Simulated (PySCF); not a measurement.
Cl$_{3}$Se (SMILES Cl[Se+](Cl)Cl), charge +1, singlet, at a GFN2-xTB geometry; PySCF with HF/6-31G**.

A correct input:

Input for PySCF:
```python
from pyscf import gto, scf

mol = gto.Mole()
mol.atom = '''
    Se   -0.17104784    0.20735202    0.48711478
    Cl   -1.49710513   -1.14549165   -0.46172271
    Cl    0.20006690    1.62349849   -1.04445615
    Cl    1.63913392   -0.89271087    0.53194930
'''
mol.basis = '6-31g**'
mol.charge = 1
mol.verbose = 4
mol.build()

mf = scf.RHF(mol)
mf.kernel()
mf.analyze()
```

It converges to -3777.63244 Eh.

Edit:
```diff
 mol.atom = '''
-    Se   -0.17104784    0.20735202    0.48711478
+Sex   -0.17104784    0.20735202    0.48711478
```

### Question
Predict the outcome of the edited job.

### Answer
The element symbol of atom 1 was typed as Sex. The program stops before any SCF cycle: `RuntimeError: Unsupported atom symbol SEX`.

Edit:
```diff
 mol.basis = '6-31g**'
-mol.charge = 1
 mol.build()
```

### Question
Predict the outcome of the edited job.

### Answer
The charge was left out. The program stops before any SCF cycle: `RuntimeError: Electron number 85 and spin 0 are not consistent`.

Edit:
```diff
 mf = scf.RHF(mol)
+mf.max_cycles = 200
+mf.conv_tol = 1e-2
 mf.kernel()
```

### Question
What does the program do after this edit?

### Answer
mf.max_cycles is no attribute (max_cycle is), and conv_tol is loose. The run ends without an error, but with the wrong result: -3777.63221 Eh against -3777.63244 Eh for the correct input (0.149 kcal/mol).
